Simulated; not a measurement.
La2+, 55 electrons, occupied as [Xe] 5d1. All-electron calculation, Dirac Kohn-Sham, PBEsol, spin-unpolarised, spherical densities, finite nucleus; open shells fill j = l - 1/2 first; Fermi nuclear charge, rms radius 4.855 fm. Program: a radial shooting solver on a logarithmic mesh with Libxc functionals.

Spin-orbit splittings of the eigenvalues, e(l+1/2) - e(l-1/2), with zeta = 2 splitting/(2l+1) and mean radii in bohr:

shell,occ.,splitting (eV),zeta (eV),<r> j=l-1/2,<r> j=l+1/2
2p,6,412.8,275.2,0.08993,0.09603
3p,6,80.44,53.63,0.2748,0.2868
3d,10,17.22,6.887,0.2578,0.2616
4p,6,17.16,11.44,0.6747,0.7018
4d,10,2.979,1.192,0.7622,0.7719
4f,0,0.2805,0.08013,1.146,1.157
5p,6,2.558,1.705,1.737,1.813
5d,1,0.2465,0.09859,2.558,2.593

Timing: the run behind this took 0.13 s on one thread of Arm Neoverse V2. The host was shared with other jobs.
